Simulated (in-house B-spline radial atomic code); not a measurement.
Lr⁴⁺: [Kr] 4d10 4f14 5s2 (5p1/2)1 (5p3/2)4 5d10 5f14 6s2 6p6 (with a hole in an inner shell)

All numbers are computed (Dirac-Hartree-Fock, average of the jj configuration; Fermi nucleus of rms radius 5.94651 fm) with a B-spline radial code for spherical atoms, not measured.

Effective charges: Z_r = [3n² - l(l+1)]/(2<r>) from the radius, Z_e = n√(-2ε) from the energy, and Slater's rules. Values are occupation-weighted means over j. An effective charge above Z reflects the relativistic contraction of the inner shells.

| shell | electrons | ε (eV) | <r> (bohr) | Z_r | Z_e | Slater |
| --- | --- | --- | --- | --- | --- | --- |
| 1s | 2 | -154250 | 0.01143 | 131.22 | 106.48 | 102.70 |
| 2s | 2 | -30391 | 0.04703 | 127.59 | 94.52 | 98.85 |
| 2p | 6 | -24855 | 0.04526 | 110.47 | 85.48 | 98.85 |
| 3s | 2 | -8073.6 | 0.1233 | 109.53 | 73.08 | 91.75 |
| 3p | 6 | -6532.7 | 0.129 | 96.90 | 65.74 | 91.75 |
| 3d | 10 | -5113.2 | 0.1202 | 87.33 | 58.16 | 81.85 |
| 4s | 2 | -2275.7 | 0.2654 | 90.42 | 51.73 | 75.25 |
| 4p | 6 | -1759.9 | 0.2878 | 79.90 | 45.49 | 75.25 |
| 4d | 10 | -1228.9 | 0.3003 | 69.93 | 38.02 | 63.85 |
| 4f | 14 | -747.56 | 0.2892 | 62.24 | 29.65 | 52.45 |
| 5s | 2 | -584.81 | 0.5387 | 69.61 | 32.78 | 45.70 |
| 5p | 5 | -400.42 | 0.6168 | 59.17 | 27.12 | 45.70 |
| 5d | 10 | -229.17 | 0.703 | 49.08 | 20.52 | 32.85 |
| 6s | 2 | -126.82 | 1.169 | 46.18 | 18.32 | 14.20 |
| 6p | 6 | -80.407 | 1.423 | 37.25 | 14.59 | 14.20 |
| 5f | 14 | -66.206 | 0.9311 | 33.83 | 11.03 | 21.45 |

The least bound orbital is 5f7/2 at -65.2 eV, while the most diffuse is 6p3/2 (<r> = 1.5 bohr against 0.9399 bohr): energy order and size order differ. The part-filled 5p shell lies below the filled 5f shell in orbital energy.

For the 1s electron the small component carries 16.7 % of the norm, the zero-frequency Breit interaction raises the level by 765.5 eV, self-energy by 565.2 eV, and vacuum polarisation lowers it by 169.1 eV.

The density falls to 0.001 bohr⁻³ at 3.061 bohr; Σ<r²> = 43.018 bohr² gives, by the non-relativistic formula and without the paramagnetism of open shells, a Langevin diamagnetic susceptibility of -34.07×10⁻⁶ cm³/mol.

Run time: the calculation behind this took 1.8 s (wall time) on one thread (processor not recorded).
